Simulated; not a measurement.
The cluster Ge3C4. Charge 0, multiplicity 1. Geometry PBE0-D4/def2-SVP.

```xyz
7

Ge    2.233   -0.706   -1.524
Ge   -0.142   -0.828   -1.275
Ge   -0.791    1.168    1.982
C    -1.845   -0.566   -0.543
C    -1.533    0.126    0.484
C     0.690    0.660    0.905
C     1.388    0.147   -0.029
```

The restricted singlet is unstable towards broken spin symmetry in Hartree–Fock (as tested in another run); at LDA (SPW92)/def2-TZVP, PBE-D4/def2-TZVP, r2SCAN-D4/def2-TZVP, PBE0-D4/def2-TZVP this wasn't settled. Another isomer (singlet) lies 0.58 eV lower at PBE0-D4/def2-TZVP; other spin states weren't run for this one.

Question: Estimate the orbital energies around the gap (eV) with LDA (SPW92)/def2-TZVP, PBE-D4/def2-TZVP, r2SCAN-D4/def2-TZVP, PBE0-D4/def2-TZVP.

Answer: 
```
orbital  LDA (SPW92)/def2-TZVP  PBE-D4/def2-TZVP  r2SCAN-D4/def2-TZVP  PBE0-D4/def2-TZVP
 HOMO−9                 -12.64            -12.42               -12.94             -14.04
 HOMO−8                 -10.27            -10.11               -10.59             -11.60
 HOMO−7                  -8.96             -8.77                -9.19             -10.15
 HOMO−6                  -8.84             -8.61                -8.98              -9.92
 HOMO−5                  -8.67             -8.46                -8.83              -9.65
 HOMO−4                  -8.22             -7.98                -8.30              -9.05
 HOMO−3                  -7.66             -7.43                -7.73              -8.56
 HOMO−2                  -6.86             -6.67                -6.95              -7.77
 HOMO−1                  -6.75             -6.56                -6.86              -7.59
   HOMO                  -5.58             -5.36                -5.57              -6.01
   LUMO                  -3.59             -3.35                -3.39              -2.78
 LUMO+1                  -3.36             -3.10                -3.03              -2.34
 LUMO+2                  -3.06             -2.80                -2.72              -2.02
 LUMO+3                  -2.96             -2.72                -2.70              -2.00
 LUMO+4                  -1.07             -0.80                -0.56               0.09
 LUMO+5                  -0.58             -0.39                -0.14               0.38
```

Timing: 4 timed runs behind this (inputs of 7 atoms) took 2.4 to 9.5 s of wall time each, on 4 threads of Arm Neoverse V2. Among them: PBE-D4/def2-TZVP single point, 4.9 s; PBE0-D4/def2-TZVP single point, 9 s; r2SCAN-D4/def2-TZVP single point, 9.5 s. Launch command: `dft run in.yaml --threads 4 --pin off --events-out ev --progress --plain --max-ram 4787MiB`. The times give a sense of scale, and aren't a controlled comparison. The hosts were shared, and the program was a development build.
